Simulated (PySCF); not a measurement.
Two-component Hartree-Fock for Sg⁶¹⁺ (seaborgium, charge +61)

Start: [Kr] 4d9; 4d3/2 filled at m_j = -3/2, -1/2, +1/2, +3/2; 4d5/2 filled at m_j = -3/2, -1/2, +1/2, +3/2, +5/2. Calculated with PySCF 2.14 in an even-tempered Gaussian basis (16 s from 11 bohr⁻², ratio 2.8; 14 p from 14 bohr⁻², ratio 2.8; 9 d from 14 bohr⁻², ratio 2.8; 3 f from 59 bohr⁻², ratio 3): generalised Hartree-Fock with the X2C-1e Hamiltonian and a Gaussian nucleus; one run each with spin-orbit coupling (SO) switched off, then screened by Boettger's factors.

```json
{"spinor shell": "1s1/2", "electrons": "2", "ε, spin-free (eV)": "-169397.9", "ε, screened SO (eV)": "-169191.1", "weight of nominal j (screened SO)": "1.000", "rms radius, screened SO (bohr)": "0.0120"}
{"spinor shell": "2s1/2", "electrons": "2", "ε, spin-free (eV)": "-36511.1", "ε, screened SO (eV)": "-36444.3", "weight of nominal j (screened SO)": "1.000", "rms radius, screened SO (bohr)": "0.0492"}
{"spinor shell": "2p1/2", "electrons": "2", "ε, spin-free (eV)": "-29353.9", "ε, screened SO (eV)": "-35421.3", "weight of nominal j (screened SO)": "1.000", "rms radius, screened SO (bohr)": "0.0405"}
{"spinor shell": "2p3/2", "electrons": "4", "ε, spin-free (eV)": "-29353.9", "ε, screened SO (eV)": "-27471.4", "weight of nominal j (screened SO)": "1.000", "rms radius, screened SO (bohr)": "0.0521"}
{"spinor shell": "3s1/2", "electrons": "2", "ε, spin-free (eV)": "-12179.4", "ε, screened SO (eV)": "-12157.1", "weight of nominal j (screened SO)": "1.000", "rms radius, screened SO (bohr)": "0.126"}
{"spinor shell": "3p1/2", "electrons": "2", "ε, spin-free (eV)": "-10214.9", "ε, screened SO (eV)": "-11691.6", "weight of nominal j (screened SO)": "1.000", "rms radius, screened SO (bohr)": "0.118"}
{"spinor shell": "3p3/2", "electrons": "4", "ε, spin-free (eV)": "-10214.9", "ε, screened SO (eV)": "-9733.9", "weight of nominal j (screened SO)": "1.000", "rms radius, screened SO (bohr)": "0.140"}
{"spinor shell": "3d3/2", "electrons": "4", "ε, spin-free (eV)": "-8843.0", "ε, screened SO (eV)": "-9053.5", "weight of nominal j (screened SO)": "1.000", "rms radius, screened SO (bohr)": "0.120"}
{"spinor shell": "3d5/2", "electrons": "6", "ε, spin-free (eV)": "-8843.0", "ε, screened SO (eV)": "-8690.9", "weight of nominal j (screened SO)": "1.000", "rms radius, screened SO (bohr)": "0.125"}
{"spinor shell": "4s1/2", "electrons": "2", "ε, spin-free (eV)": "-5473.7", "ε, screened SO (eV)": "-5465.9", "weight of nominal j (screened SO)": "1.000", "rms radius, screened SO (bohr)": "0.261"}
{"spinor shell": "4p1/2", "electrons": "2", "ε, spin-free (eV)": "-4766.8", "ε, screened SO (eV)": "-5259.1", "weight of nominal j (screened SO)": "1.000", "rms radius, screened SO (bohr)": "0.256"}
{"spinor shell": "4p3/2", "electrons": "4", "ε, spin-free (eV)": "-4766.8", "ε, screened SO (eV)": "-4603.2", "weight of nominal j (screened SO)": "1.000", "rms radius, screened SO (bohr)": "0.296"}
{"spinor shell": "4d3/2", "electrons": "4", "ε, spin-free (eV)": "-4232.8", "ε, screened SO (eV)": "-4302.7", "weight of nominal j (screened SO)": "1.000", "rms radius, screened SO (bohr)": "0.277"}
{"spinor shell": "4d5/2", "electrons": "5", "ε, spin-free (eV)": "-4232.8", "ε, screened SO (eV)": "-4181.6", "weight of nominal j (screened SO)": "1.000", "rms radius, screened SO (bohr)": "0.286"}
```

| quantity | spin-free | screened SO |
| --- | --- | --- |
| E (hartree) | -37524.54220 | -37765.25159 |
| M_J | 5/2 | 5/2 |
| ⟨J²⟩ | 8.750 | 8.750 |
| ⟨L²⟩ | 6.000 | 6.474 |
| ⟨S²⟩ | 0.750 | 1.225 |

Each row is a mean over spinors that exchange with the open shell spreads, by up to 22.233 eV (4p3/2).

Breit and QED terms are absent; they matter most for the inner s and p1/2 levels.

Densities and radii are taken from the X2C orbitals without a picture-change correction, which distorts them close to the nucleus.

Without spin-orbit coupling the j labels of p, d and f shells carry no meaning; the spin-free column gives the mean over the occupied spinors of each nl shell.

Timing: two timed runs behind this took 8.8 s of wall time each, on one thread of Arm Neoverse V1. The hosts were shared with other jobs. Work shared with other runs, such as the integrals, isn't counted.
